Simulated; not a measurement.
Reaction (ligand exchange at a B–C bond): `BCSBO` + `C=CN[SiH3]` → `BN([SiH3])C=C` + `CSBO`

Isolated molecules relaxed with PBE0-D4/def2-TZVP; ΔE leaves out vibrations. CBS: MP2 limit from def2 TZ/QZ plus the TZ coupled-cluster correction, frozen cores. This one scheme is used for every species. Functionals use def2-TZVPP. One conformer a species, not always the lowest. Close contacts that the SMILES don't draw, and that count in the energies: S···B 2.14 Å in `BCSBO`.

| level | ΔE (kJ/mol) |
| --- | --- |
| B2PLYP | -108.2 |
| HF/def2-QZVPP | -129.8 |
| MP2/def2-QZVPP | -102.4 |
| SCS-MP2/def2-QZVPP | -109.4 |

(1) What does CCSD(T)/CBS give? (Estimate.)

Largest T1 diagnostic among the species: 0.014.

## Answers

(1) Computed: -106.2 kJ/mol. The listed levels differ from it by -2.0, -23.6, 3.8, -3.2 kJ/mol.

In def2-TZVPP, CCSD(T) changes the Hartree–Fock value by +21.9 kJ/mol (the triples alone add +4.1 kJ/mol) and MP2 changes it by +26.4 kJ/mol. From PBE to PBE0 (25 % exact exchange), in def2-TZVPP and without D4, ΔE moves by −4.7 kJ/mol.

CCSD(T)/CBS has its own doubt, a few kJ/mol and more with outer-core shells, so smaller differences from it don't rank the levels.

Wall-clock times of runs on species here: PBE0-D4/def2-TZVP vibrational analysis (3 runs), 81 s to 1.7 min each. They ran on 2 threads of AMD EPYC 7R13 or Arm Neoverse V2, plus one NVIDIA H100 GPU for 2 of the runs. Shared hosts and GPUs; development build.
